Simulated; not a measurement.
Reactions of CH$_{6}$BFO$_{2}$Si, SMILES `FCOBO[SiH3]`.

Gas-phase electronic energies from the program, PBE0-D4/def2-TZVP geometries. CCSD(T)/CBS adds triple-zeta CCSD(T) − MP2 to the extrapolated MP2 energy (def2 sets, frozen cores). This one scheme is used for every species. DFT in def2-TZVPP. def2 core potentials past Kr. For Sn outer-core shells are correlated without core-valence functions, which leaves a few kJ/mol of doubt a bond. One conformer a species, not always the lowest.

| reaction | MP2/CBS(def2) (kJ/mol) | PBE-D4 (kJ/mol) | ωB97X-V (kJ/mol) |
| --- | --- | --- | --- |
| `FCOBO[SiH3]` + silanol → `[SiH3]OBO[SiH3]` + `OCF` | -9 | -10 | -9 |
| `FCOBO[SiH3]` + acetic acid → `O=C(O)C[SiH3]` + `OBOCF` | 95 | 80 | 92 |
| `FCOBO[SiH3]` + `BO[SiH2]S` → `BO[SiH2]S[SiH3]` + `OBOCF` | 19 | 7 | 24 |
| `FCOBO[SiH3]` + `CC1N[SiH2]1` → `CC1[SiH2]N1[SiH3]` + `OBOCF` | 15 | 13 | 18 |
| `FCOBO[SiH3]` + `[SiH3]S` → `FCOB[SiH2]S` + silanol | 166 | 148 | 163 |
| `FCOBO[SiH3]` + `[OH][Al]([OH])[Cl]` → `[OH][Al]([Cl])[O][SiH3]` + `OBOCF` | -20 | -20 | -21 |
| `FCOBO[SiH3]` + `[OH][Sn][OH]` → `[OH][Sn][O][SiH3]` + `OBOCF` | -20 | -21 | -20 |
| `FCOBO[SiH3]` + `[OH][Sn][F]` → `[F][Sn][O][SiH3]` + `OBOCF` | -27 | -25 | -27 |

(1) Give the CCSD(T)/CBS values in the same order. (An estimate is asked.)

Largest T1 diagnostic: 0.018, for `[OH][Sn][F]`.

## Answers

(1) The program gave: -9, 94, 23, 18, 162, -21, -20, -26 kJ/mol.

Wall times of runs on species here (4 to 14 atoms): PBE-D4/def2-TZVPP single point (19 runs), 0.65 to 12 s each on 2 to 4 threads, plus one NVIDIA H100 GPU for one of the runs; PBE0-D4/def2-TZVP vibrational analysis (14 runs), 15 s to 3.3 min each on 2 to 4 threads. They ran on various AMD EPYC, Arm Neoverse and Intel Xeon processors (where recorded). Some hosts and some GPUs were shared, so the times are rough. The program was a development build.
